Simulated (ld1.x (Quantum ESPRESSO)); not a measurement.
## Ac, TM: configuration errors across variants

```
Element                 : actinium (Ac)
Generator               : ld1.x (Quantum ESPRESSO) 7.5
Type                    : norm-conserving Troullier–Martins (Kleinman–Bylander form)
Functional              : PBE
Relativity              : scalar-relativistic
Frozen core             : [Xe] 4f14 5d10 6s2
Valence charge          : 9
Reference configuration : 6p6 6d1.5 7s1.5 7p0
Partial waves           : 6p (bound): rc 2.15 bohr; 6d (bound): rc 3.50 bohr; 5f channel at 0.45 Ry: rc 2.95 bohr; 7s (bound): rc 3.50 bohr
Local potential         : the s channel
Core correction         : none
```

All-electron excitation energies from the reference (eV): (1) 6p6 6d1 7s2 7p0 -0.859; (2) 6p6 6d1 7s1 7p0 5.400; (3) 6p6 6d1 7s0 7p0 16.650; (4) 6p6 6d1 7s1 7p1 1.981; (5) 6p6 6d2 7s1 7p0 0.886; (6) 6p6 6d1 7s1.5 7p0 1.679; (7) 6p5 6d1 7s2 7p0 23.457.

2 further variants failed, have other tests or another functional or relativity, and are left out.

Errors AE − PS in meV (a dash: test not solved or not reliable):

```csv
change,(1),(2),(3),(4),(5),(6),(7),bound ghosts
base,-1.6,+2.0,+2.2,-266,-4.8,+0.3,-135,none
"all radii scaled by about 1.14 (s 4.00, p 2.46, d 4.00, f 3.38 bohr)",-1.6,+1.9,+1.6,-266,-4.8,+0.3,-150,none
wave 6d (bound): rc 3.50 bohr becomes 6d (bound): rc 2.40 bohr,-1.3,+2.1,+1.9,-266,-4.7,+0.5,-136,none
wave 7s (bound): rc 3.50 bohr becomes 7s (bound): rc 3.28 bohr,-0.8,+3.3,+2.6,-248,-4.2,+1.1,-90,none
```

Q: Give the same row for: core correction a·sin(br)/r model core inside 2.40 bohr.

A: -2.1, +0.3, -16, -268, -5.2, -0.1, -153; bound ghosts: none.

Run times: 5 timed runs behind this needed 2.8 to 5.3 s of wall time each (median 3.8 s), on one thread (processor not recorded).
